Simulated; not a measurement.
Results of a calculation; reference values are marked as such.
Species: the carbon ion C4+. Configuration: [He]. Code: a radial shooting solver on a logarithmic mesh with Libxc functionals. Model: scalar-relativistic Kohn-Sham, SCAN, spin-polarised, spherical densities, finite nucleus; meta-GGA in the generalised Kohn-Sham scheme; Fermi nuclear charge, rms radius 2.4702 fm.

Radial electron density D(r) = 4 pi r^2 rho(r):

r (bohr)  D(r) (e/bohr)
0.00837         0.09884
0.009744         0.1317
0.01134          0.1751
0.01331          0.2354
0.0155           0.3107
0.01804          0.4084
0.021            0.5340
0.02445          0.6943
0.02869          0.9086
0.0334            1.164
0.03889           1.477
0.04527           1.855
0.0527            2.300
0.06185           2.841
0.072             3.413
0.08382           4.022
0.09758           4.635
0.1145            5.232
0.1333            5.693
0.1552            5.983
0.1807            6.042
0.2103            5.827
0.2468            5.295
0.2873            4.538
0.3345            3.621
0.3894            2.660
0.4533            1.776
0.532             1.029
0.6193           0.5361
0.721            0.2402
0.8394          0.09033
0.9771          0.02772

D(r) has 1 maximum, at r = 0.174 bohr.

Run time: the calculation behind this took 0.12 s on one thread (processor not recorded).
